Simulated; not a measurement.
`[CH3][Sc]([CH3])[NH2]` + H₂O → `[CH3][Sc]([CH3])[OH]` + NH₃ at 500 K and 1 bar (formal hydrolysis of the Sc–N bond).

Computed with an electronic-structure code on PBE0-D4/def2-TZVP structures; ΔE is electronic, products minus reactants. CCSD(T)/CBS adds triple-zeta CCSD(T) − MP2 to the extrapolated MP2 energy (def2 sets, frozen cores). This one scheme is used for every species. For Sc outer-core shells are correlated without core-valence functions, which leaves a few kJ/mol of doubt a bond. Scalar relativity is left out up to krypton. Each species was taken in one conformer, which may not be the lowest.

| species | CCSD(T)/CBS energy (Eh) | H − E (kJ/mol) | S (J/(mol·K)) |
| --- | --- | --- | --- |
| `[CH3][Sc]([CH3])[NH2]` | -895.82322 | 296.7 | 490.6 |
| H₂O | -76.37941 | 73.2 | 206.3 |
| `[CH3][Sc]([CH3])[OH]` | -915.72205 | 263.7 | 492.4 |
| NH₃ | -56.50880 | 108.2 | 211.8 |

H − E and S are ideal-gas, rigid-rotor, harmonic terms from PBE0-D4/def2-TZVP, for one conformer and one mirror image of each species. 1 Eh = 2625.50 kJ/mol, R = 8.31446 J/(mol·K).

Task: By hand: ΔE, ΔH, ΔS and ΔG.

Result: ΔE = (-915.72205) + (-56.50880) − (-895.82322) − (-76.37941) = -0.02822 Eh = -74.1 kJ/mol. Δ(H − E) = 263.7 + 108.2 − 296.7 − 73.2 = 2.0, so ΔH = -72.1 kJ/mol. ΔS = 492.4 + 211.8 − 490.6 − 206.3 = 7.3 J/(mol·K). ΔG = -72.1 − 500 × (7.3)/1000 = -75.8 kJ/mol.

Task: By hand: the equilibrium constant, and the temperature at which ΔG would vanish if ΔH and ΔS stayed fixed.

Result: log₁₀ K = −ΔG/(RT ln 10) = 7.9. ΔH and −TΔS have one sign here, so there is no such temperature.

The number of gas molecules stays the same, so ΔS is small and ΔH decides. A doubt of 5 kJ/mol in ΔE shifts log₁₀ K by 0.5 here. Other conformers and mirror images would add mixing entropy, several J/(mol·K) or more a flexible species. Modes under 60 cm⁻¹, often nearly free rotors, make the harmonic entropy too high. These are equilibria of isolated gas molecules and say nothing of rates. Largest T1 diagnostic: 0.013 (customary marks: 0.02 for closed shells, 0.045 for open ones).

ΔS is within the doubt of such terms, so its sign, and with it that verdict, could turn.

Wall times of runs on species here (3 to 12 atoms): PBE0-D4/def2-TZVP relaxation (4 runs), 0.8 to 40 s each; PBE0-D4/def2-TZVP vibrational analysis (4 runs), 0.8 s to 2.8 min each. They ran on 2 to 4 threads of various AMD EPYC and Arm Neoverse processors (where recorded). Some hosts were shared, and the program was a development build.
